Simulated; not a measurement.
All-electron atom: Ar III in [Ne] 3s2 3p4 (the NIST ground configuration).

Method: non-relativistic Kohn-Sham, PBE, spin-polarised, spherical densities, point nucleus; open shells are filled with parallel spins first; computed with a radial shooting solver on a logarithmic mesh with Libxc functionals.

Energy parts (eV):
| part | energy |
|---|---|
| total | -14306.306 |
| kinetic | 14291.365 |
| electron-nucleus | -33604.140 |
| Hartree | 5818.941 |
| exchange-correlation | -812.472 |

Orbitals (lengths in bohr, moments of r in powers of bohr; <r^-3> diverges for s and p1/2; r(90%) holds 90 % of the orbital's charge):
1s up: occ. 1; eigenvalue (eV) -3137.486; r(90%) 0.154; <r> 0.08621
1s down: occ. 1; eigenvalue (eV) -3137.033; r(90%) 0.154; <r> 0.08620
2s up: occ. 1; eigenvalue (eV) -324.7757; r(90%) 0.649; <r> 0.4160
2s down: occ. 1; eigenvalue (eV) -324.3733; r(90%) 0.649; <r> 0.4159
2p up: occ. 3; eigenvalue (eV) -260.0049; r(90%) 0.624; <r> 0.3769; <r^-3> 125.1
2p down: occ. 3; eigenvalue (eV) -259.4245; r(90%) 0.624; <r> 0.3769; <r^-3> 124.9
3s up: occ. 1; eigenvalue (eV) -51.3908; r(90%) 1.98; <r> 1.331
3s down: occ. 1; eigenvalue (eV) -48.7650; r(90%) 2.01; <r> 1.339
3p up: occ. 3; eigenvalue (eV) -36.4720; r(90%) 2.23; <r> 1.459; <r^-3> 12.61
3p down: occ. 1; eigenvalue (eV) -33.9893; r(90%) 2.28; <r> 1.480; <r^-3> 12.40

The highest occupied level is 3p down at -33.989 eV. The spin density at the nucleus is -0.1127 e/bohr^3 (1s -0.3178, 2s 0.1318, 3s 0.0733), a Fermi contact field of -5.91 T. Spin moment in Bohr magnetons: 2. For comparison, the ionisation energy in NIST's Atomic Spectra Database is 40.74 eV (semi-empirical). In exact Kohn-Sham theory the highest level is minus the ionisation energy, but local and semilocal functionals leave it too shallow, through self-interaction and a potential that decays too fast; potentials with the right tail come closer. The density falls to 0.001 e/bohr^3 at r = 3.19 bohr. Summed over all electrons, <r^2> = 15.62 bohr^2, which gives a Langevin (diamagnetic) susceptibility term of -12.4 x 10^-6 cm^3/mol. Virial ratio -V/T = 2.00105.

Run on one thread of a shared host, so times are rough (Arm Neoverse V2): 0.09 s of CPU time, 0.09 s wall, 14 iterations on 2476 mesh points.
